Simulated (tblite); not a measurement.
Task: What does the GFN2-xTB structure of `N#C/C(=[C]\F)OC=O` [radical] look like in three dimensions? (Doublet state.)

Result: 
```
atom  x, y, z in Å
N1    -2.3997    1.9288   -0.1917
C2    -1.5277    1.1880   -0.1913
C3    -0.4928    0.2121   -0.1912
C4    -0.6851   -1.0983   -0.1573
F5    -1.7999   -1.7783   -0.1174
O6     0.7988    0.7284   -0.2300
C7     1.7676   -0.1652   -0.2279
O8     1.6107   -1.3529   -0.1965
H9     2.7417    0.3433   -0.2597
```

Any rigid rotation of these coordinates is as good. Atoms count from 1 in this order. The 8 heavy atoms lie in one plane (0.001 Å rms). Of the pairs four or more bonds apart, C4···O8 is among the closest relative to their van der Waals radii: 2.31 Å, 72 % of the sum of Bondi's values. C3 (carbon bonded to 2 C and O) is planar (angles 125.0°, 120.2° and 114.9°, sum 360.0°, 0.00 Å off the plane of its three neighbours). The 3 C–O bonds span 1.198 Å (C7=O8, drawn double) to 1.392 Å (C3–O6, drawn single), a spread of 0.194 Å.

Bonds between heavy atoms (Å): N1≡C2 1.144, C2–C3 1.422, C3=C4 1.325, C4–F5 1.306, C3–O6 1.392, O6–C7 1.318, C7=O8 1.198.

Computed geometry: GFN2-xTB, gas phase. This method treats the open shell by occupation alone, without spin polarisation.

Point group: Cs (tolerance 0.08 Å). Its GFN2-xTB frequencies are all real (lowest 72 cm⁻¹). Torsions: C2–C3–O6–C7 180°, C3–O6–C7–O8 0°.

The run took under 0.1 s wall on an AMD EPYC 9B45 with one thread, no GPU, shared host with 96 logical CPUs at a one-minute load of 12. This is the geometry optimisation.

One conformer stands for the species.
